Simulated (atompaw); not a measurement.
# Building the PAW (atompaw) potential for nitrogen (N) (LDA (PW92), scalar-relativistic).

atompaw 4.2.0.5 input, output lines left out:

```
N 7
LDA-PW scalarrelativistic loggrid 1500 logderivrange -3 5 201
2 2 0 0 0 0
2 1 3
0 0 0
c
v
v
1
1.60 1.40 1.15 1.55
y
3.8
n
y
-0.15
n
custom rrkj vanderbiltortho sinc
2 1 troulliermartins
1.60
1.60
1.60
1.60
```

All-electron outer shells of the reference configuration (LDA (PW92), scalar-relativistic, ld1.x):

```json
{"shell": "1s", "level (eV)": "-381.51", "outermost node (bohr)": "–", "outermost maximum (bohr)": "0.15"}
{"shell": "2s", "level (eV)": "-18.42", "outermost node (bohr)": "0.32", "outermost maximum (bohr)": "1.02"}
{"shell": "2p", "level (eV)": "-7.24", "outermost node (bohr)": "–", "outermost maximum (bohr)": "0.97"}
```

**Question.** Is a potential produced?

**Answer.** No. atompaw 4.2.0.5 stopped with "atompaw: The overlap operator has at least one negative eigenvalue!": the overlap operator built from these waves and projectors is not positive definite.

Run time: the atompaw run behind this lasted 1.4 s of wall time on one thread (processor not recorded).
